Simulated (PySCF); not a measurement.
PySCF was given this input:
```python
from pyscf import gto, scf, dft

mol = gto.M(
    atom='''
C    -0.006958    0.009851   -0.110372
O    -0.023412   -0.021476    1.076341
O     0.097713   -0.033874   -1.218766
H    -0.552655    0.383700    1.801634
''',
    basis='sto-3g',
    charge=1,
    spin=0,
    verbose=4,
)

mf = dft.RKS(mol)
mf.xc = 'pbe0'
mf.kernel()
```

Task: What does this run give for the total energy, Mulliken (on the basis functions themselves) charges in atom order, HOMO-LUMO gap?

Result: 
| Property | Value |
|---|---|
| total energy | -186.0666 Eh |
| Mulliken (on the basis functions themselves) charges in atom order | C1 0.61, O2 -0.13, O3 0.05, H4 0.47 |
| HOMO-LUMO gap | 10.94 eV |
